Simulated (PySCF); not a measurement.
Working out the ionisation energy of Br

Br [Ar] 3d10 4s2 4p5 (2P) → Br⁺ [Ar] 3d10 4s2 4p4 (3P). Computed with PySCF 2.14 in ANO-RCC-VTZP (6s5p3d1f, 43 functions), with the spin-free X2C one-electron Hamiltonian (Gaussian nucleus). Frozen: [Ne]. Energies in hartree (1 hartree = 27.21139 eV):

| part | Br (lower) | Br⁺ (upper) |
| --- | --- | --- |
| UHF | -2604.417524 | -2604.023692 |
| CCSD correlation | -0.226349 | -0.194559 |
| (T) | -0.007390 | -0.005806 |

Question: What does Hartree-Fock give?

Answer: (-2604.023692) − (-2604.417524) = 0.393832 hartree = 10.717 eV.

Question: What do CCSD and CCSD(T) give?

Answer: The CCSD correlation energies differ by 0.031790 hartree = 0.865 eV and the triples by 0.001584 hartree = 0.043 eV, so CCSD gives 11.582 eV and CCSD(T) 11.625 eV.

Measured between the centres of the two terms (NIST): 11.844 eV, so CCSD(T) (valence and next inner shell) is off by -0.219 eV.

What remains against the reference includes basis incompleteness, the frozen core and higher excitations.
